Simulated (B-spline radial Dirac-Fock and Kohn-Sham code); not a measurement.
Z = 84 (polonium), transition energy 52.4 keV. Level of theory: a Dirac-Hartree-Slater potential of the neutral atom with a Latter tail (no hole, which puts coefficients of high multipoles low close above an edge), finite nucleus with surface currents; a radial atomic solver. The K shell is not open to conversion at this energy. Subshells that would emit electrons below 1 keV are left out.

Problem. A pure transition shows α(L) = 5510, L1/L2 = 0.0259 and L1/L3 = 0.0299. What is its multipolarity?
A. E2
B. M4
C. M3
D. E1
E. M2
F. M1
G. E3
H. E4

Solution. G. For comparison, α(L), L1/L2, L1/L3 are E1 0.428, 1.35, 1.19; E2 114, 0.0237, 0.0253; E4 127000, 0.0235, 0.0274; M1 10.8, 9.18, 116; M2 431, 11.9, 2.50; M3 19200, 10.5, 0.292; M4 573000, 8.84, 0.0994.

Values without a named source are computed, but for edge energies of neutral atoms, which are taken from tables.
